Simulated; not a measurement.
The numbers below are computed, except where a source is named.
All-electron atom: Mo2+ in [Ar] 3d10 4s1.75 4p6 4d4.25 (fractional occupations, a model configuration).

Code: a radial shooting solver on a logarithmic mesh with Libxc functionals. Model: scalar-relativistic Kohn-Sham, BLYP, spin-polarised, spherical densities, point nucleus; open shells are filled with parallel spins first (spin-orbit coupling, left out, can overturn this in heavy ions).

Energy parts (hartree):
| part | energy |
|---|---|
| total | -4047.88241 |
| kinetic | 4173.95898 |
| electron-nucleus | -9727.30449 |
| Hartree | 1629.05410 |
| exchange-correlation | -123.59100 |

Orbitals (lengths in bohr, moments of r in powers of bohr):
orbital,occ.,eigenvalue (hartree),<r^4>
1s up,1,-729.3234,7.206e-06
1s down,1,-729.3217,7.206e-06
2s up,1,-103.6186,0.001335
2s down,1,-103.5987,0.001335
2p up,3,-92.71790,0.0009568
2p down,3,-92.70254,0.0009564
3s up,1,-18.21320,0.06892
3s down,1,-18.20075,0.06880
3p up,3,-14.64331,0.07616
3p down,3,-14.62953,0.07594
3d up,5,-8.83370,0.08370
3d down,5,-8.81382,0.08310
4s up,1,-3.09338,2.870
4s down,0.75,-2.98722,2.842
4p up,3,-2.13703,4.658
4p down,3,-2.02493,4.699
4d up,4.25,-0.81055,21.65
4d down,0,-0.70673,26.94

The highest occupied level is 4d up at -22.056 eV. The density falls to 0.001 e/bohr^3 at r = 3.58 bohr. Spin moment in Bohr magnetons: 4.5. Summed over all electrons, <r^2> = 31.29 bohr^2, which gives a Langevin (diamagnetic) susceptibility term of -24.8 x 10^-6 cm^3/mol.

The run behind this took 0.19 s (wall time) on one thread (processor not recorded).
